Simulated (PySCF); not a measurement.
(Me2Al-mu-CCH)2, C8H14Al2.
Geometry (PBE0-D3(BJ)/def2-SVP, Å), atoms numbered from 1 in this order:
```
atom  x, y, z in Å
Al1   -0.541   -0.317   -1.272
C2    -0.872    1.221   -2.437
C3    -0.855   -2.207   -1.670
C4    -1.430    0.103    0.576
C5    -2.572    0.187    1.018
Al6    0.533    0.310    1.280
C7     0.878   -1.189    2.491
C8     0.828    2.216    1.614
C9     1.424   -0.144   -0.556
C10    2.551   -0.252   -1.028
H11   -1.940    1.302   -2.699
H12   -0.577    2.164   -1.950
H13   -0.303    1.141   -3.378
H14   -0.569   -2.853   -0.825
H15   -1.919   -2.396   -1.888
H16   -0.272   -2.531   -2.549
H17   -3.574    0.262    1.408
H18    0.604   -2.152    2.030
H19    1.945   -1.242    2.765
H20    0.299   -1.090    3.424
H21    1.891    2.426    1.821
H22    0.244    2.564    2.482
H23    0.531    2.827    0.747
H24    3.541   -0.348   -1.443
```

Computed with TDDFT B3LYP/def2-SVPD, vertical, gas phase, core orbitals frozen in the response (PySCF 2.14.0, density-fitted response routines).

Kohn–Sham orbitals with the atoms that hold most of them (Löwdin shares over 4%, at most four atoms; ? is withheld):

| orbital | ε (eV) | atoms |
| --- | --- | --- |
| HOMO-3 | -8.26 | C3 13%, C7 12%, C2 12%, C8 12% |
| HOMO-2 | -7.92 | C5 12%, C10 12%, C4 12%, C9 12% |
| HOMO-1 | -7.29 | ? |
| HOMO | ? | C8 12%, C7 12%, C2 12%, C3 11% |
| LUMO | -1.40 | ? |
| LUMO+1 | -1.28 | C5 22%, C10 22%, C4 13%, C9 13% |
| LUMO+2 | -0.70 | C4 18%, C9 18%, C5 16%, C10 16% |

(1) Which atoms hold the LUMO, and with what shares?

(2) Give the leading atoms of the HOMO-1.

(3) What is the HOMO energy, and the HOMO–LUMO gap?

Results:

(1) C10 (bonded to C and H) 18%; C5 (bonded to C and H) 18%; C9 (bonded to 2 Al and C) 15%; C4 (bonded to 2 Al and C) 14%.

(2) C2 (bonded to Al and 3 H) 15%; C3 (bonded to Al and 3 H) 15%; C8 (bonded to Al and 3 H) 14%; C7 (bonded to Al and 3 H) 14%.

(3) ε(HOMO) = -7.14 eV; the gap is 5.75 eV (0.2112 hartree).

Task: How does S1 compare with the orbital gap of 5.75 eV?

Result: S1 is at 4.82 eV (f = 0.0000), 0.93 eV below the gap, made of HOMO→LUMO+1 (81%), HOMO-4→LUMO (9%). Its leading pair isn't HOMO and LUMO; the energies of that pair differ by 5.86 eV. Without the coupling terms of the response equations the lowest excitation would equal the gap.

Task: Give energy, strength and leading configuration of S1, S2, S3 and S4, and follow the Löwdin shares of the leading atoms from the occupied to the empty orbital.

Result: 
- S1 (4.82 eV, f 0.0000), HOMO→LUMO+1 (81%): C8 12% → at most 13%, C7 12% → at most 13%, C5 at most 12% → 22%, C10 at most 12% → 22%
- S2 (4.82 eV, f 0.0000), HOMO→LUMO (82%): C8 12% → at most 15%, C7 12% → at most 15%, C10 at most 12% → 18%, C5 at most 12% → 18%
- S3 (5.15 eV, f 0.0001), HOMO-1→LUMO+1 (100%): C2 15% → at most 13%, C3 15% → at most 13%, C5 at most 15% → 22%, C10 at most 15% → 22%
- S4 (5.16 eV, f 0.060), HOMO-1→LUMO (99%): C2 15% → at most 15%, C3 15% → at most 15%, C10 at most 15% → 18%, C5 at most 15% → 18%

Löwdin shares depend on the basis, the more so with diffuse functions.

One conformer stands for the species.

Cost: the TDDFT B3LYP/def2-SVPD run behind this (24 atoms in its input) took 71 s on 2 threads of Intel Xeon 6975P-C, with a peak memory of 2 GiB. The host was shared with other jobs.
